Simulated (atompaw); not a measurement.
How hard is this Te PAW (atompaw) potential?

tellurium (Te), PAW, made with atompaw 4.2.0.5 (PBE, scalar-relativistic). Core [Kr] 4d10, reference 5s2 5p4. Waves: 5s (bound): rc 2.05 bohr; 5s channel at -0.55 Ry: rc 2.05 bohr; 5p (bound): rc 2.05 bohr; 5p channel at 2.75 Ry: rc 2.05 bohr; 5d channel at -0.1 Ry: rc 2.05 bohr. Local part: bessel scheme, radius 1.65 bohr. Core correction: smooth core density matched at 1.25 bohr. Augmentation charge: besselshape compensation charge, radius 1.55 bohr; PAW radius 2.05 bohr; waves and projectors: custom rrkj gramschmidtortho.

The pseudo-atom Hamiltonian at the reference potential is diagonalised in spherical Bessel functions j_l(qr) that vanish at 20 bohr, with q² up to the cutoff. All-electron valence levels (Ry): 5s -1.1105, 5p -0.4376.

Question: How do the lowest levels (Ry) of each channel move with the cutoff, and are there ghosts?

Answer:

```
cutoff (Ry)     s #1     p #1    p #2    d #1    f #1  Σ f·Δε (mRy)
          8  -1.1098  -0.4372  0.0251  0.0565  0.1126           3.1
         10  -1.1102  -0.4373  0.0251  0.0564  0.1126           2.0
         12  -1.1102  -0.4374  0.0250  0.0563  0.1126           1.4
         15  -1.1103  -0.4375  0.0250  0.0563  0.1126           1.2
         18  -1.1104  -0.4375  0.0250  0.0562  0.1126           0.8
         21  -1.1105  -0.4375  0.0250  0.0562  0.1126           0.5
         25  -1.1105  -0.4376  0.0250  0.0562  0.1126           0.3
        400  -1.1105  -0.4376  0.0250  0.0562  0.1126           0.0
```

Result: no extra level below or beside the all-electron valence levels (s, p, d, f tested); 10 mRy is reached at 6 Ry and 1 mRy at 18 Ry.

Time and hardware: the atompaw run behind this took 8.3 s on one thread (processor not recorded).
